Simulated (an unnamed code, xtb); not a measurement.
Stretching the O6–H7 bond in CH4OSn (SMILES [CH3][Sn][OH]) (multiplicity 1 held, fragments rigid). Energies count from the point at 0.963 Å.
Geometry at that point (charge 0, multiplicity 1):
```xyz
7

Sn     0.02238    -0.06361     0.38858
C      0.41948     1.60722    -0.98166
H     -0.20202     2.46932    -0.72594
H      0.20080     1.28779    -2.00053
H      1.46423     1.92100    -0.91166
O     -0.53753    -1.25055    -1.13047
H     -0.79865    -2.13663    -0.85715
```

```csv
level,energy at R = 3.083 Å (kcal/mol),cost
GFN2-xTB,121.92,-
R-HF/def2-SVP,213.64,-
U-HF/def2-SVP,82.40,-
R-MP2/def2-SVP,135.04,-
U-MP2/def2-SVP,116.53,-
R-SCS-MP2/def2-SVP,125.45,-
U-SCS-MP2/def2-SVP,115.09,-
R-CCSD/def2-SVP,126.82,-
U-CCSD/def2-SVP,109.40,-
R-CCSD(T)/def2-SVP,98.90,-
U-CCSD(T)/def2-SVP,109.21,-
"CASSCF(4,3)/def2-SVP",98.21,-
"SC-NEVPT2 on CASSCF(4,3)/def2-SVP",117.04,×1
"FIC-NEVPT4(SD) on CASSCF(4,3)/def2-SVP",112.28,×1
"FIC-MRCISD on CASSCF(4,3)/def2-SVP",109.70,-
"FIC-MRCISD+Q on CASSCF(4,3)/def2-SVP",110.61,×1
```

The rows run from 82.40 (U-HF/def2-SVP) to 213.64 kcal/mol (R-HF/def2-SVP). In def2-SVP the value moves R-HF 213.64, R-MP2 135.04, R-CCSD 126.82, R-CCSD(T) 98.90, a shift of -114.74 from R-HF to R-CCSD(T). At this length restricted coupled cluster breaks down: R-CCSD ends too high and R-CCSD(T) too low (U-CCSD(T) gives 109.21, FIC-MRCISD+Q 110.61), which is a failure of the method on a closed-shell reference and not the bond's true energy.

Restricted levels (R-, RO-) in cc, def2 and unpolarised 6-31G sets keep to the state of the molecule at rest. U- levels take the lowest unrestricted solution at each point, which mixes spins at long bonds. Active spaces are followed from a long bond inwards. Levels need not reach the same state.

Frozen-core correlation. Filled d and f shells under p-block atoms count as core.

Doubts at one or more of the structures used: a restricted determinant that unrestricted orbitals would lower (R-HF/def2-SVP, R-MP2/def2-SVP, R-SCS-MP2/def2-SVP, R-CCSD/def2-SVP, R-CCSD(T)/def2-SVP); a spin-contaminated determinant (U-HF/def2-SVP, U-MP2/def2-SVP, U-SCS-MP2/def2-SVP, U-CCSD/def2-SVP, U-CCSD(T)/def2-SVP); other coupled-cluster roots lie near (R-CCSD/def2-SVP, R-CCSD(T)/def2-SVP); T1 above 0.05 (R-CCSD/def2-SVP, R-CCSD(T)/def2-SVP); active orbitals that take no part (CASSCF(4,3)/def2-SVP, SC-NEVPT2 on CASSCF(4,3)/def2-SVP, FIC-NEVPT4(SD) on CASSCF(4,3)/def2-SVP, FIC-MRCISD on CASSCF(4,3)/def2-SVP, FIC-MRCISD+Q on CASSCF(4,3)/def2-SVP).

Run with the unnamed code with Gaussian orbitals; xtb for the GFN methods. Values without a source in brackets are computed. In def2 rows elements past Kr take small-core potentials, without spin–orbit coupling. The GFN methods have no spin term and hold the electronic entropy of 300 K.

Costs are rough ratios of core time to FIC-NEVPT4(SD) on CASSCF(4,3)/def2-SVP (about 7 s over the structures, on one shared machine); a dash marks a level with no comparable run of its own.
